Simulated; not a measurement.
# Which isomer of CH8B2N2 gives these data?

These gas-phase data were calculated for one isomer of CH8B2N2 at B3LYP-D3(BJ)/def2-SVP (harmonic, unscaled wavenumbers; equilibrium rotational constants with average atomic masses):

| Quantity | Value |
| --- | --- |
| rotational constants | 7.583, 3.866, 2.602 GHz |
| all wavenumbers above 1500 cm⁻¹ | 3695, 3593, 3553, 3112, 3106, 3031, 2639, 2552, 1604 |

Candidates:

(1) `BN(C)BN`, a singlet
(2) `BNBNC`, a singlet
(3) `BNB(C)N`, a singlet

Q: Which candidate do the data belong to?

A: Candidate (3). 3 modes lie between 3250 and 3800 cm⁻¹, one for each N–H bond, while (1) has 2, (2) has 2.

The same quantities for all candidates:

|  | rotational constants (GHz) | wavenumbers above 1500 cm⁻¹ | E above the lowest, B3LYP-D3(BJ)/def2-SVP (kcal/mol) |
| --- | --- | --- | --- |
| (1) | 8.912, 3.938, 2.779 | 3702, 3603, 3140, 3071, 3009, 2648, 2628, 2550, 1602 | 16.5 |
| (2) | 16.63, 2.51, 2.211 | 3590, 3581, 3131, 3057, 3002, 2624, 2585, 2540, 1581 | 15.1 |
| (3) | 7.583, 3.866, 2.602 | 3695, 3593, 3553, 3112, 3106, 3031, 2639, 2552, 1604 | 0.0 |

Each candidate is one conformer. Programs: an electronic-structure code.

Cost: 6 timed runs behind this (inputs of 13 atoms) took 23 s to 4.3 min of wall time each (median 2.2 min), on 2 threads of Intel Xeon at 2.7 GHz. Launch command: `dft run input.yaml --threads 2 --pin off --max-ram 4350MiB --events-out events.jsonl --progress --plain --runs-dir runs`. The hosts were shared with other jobs. The program was a development build.
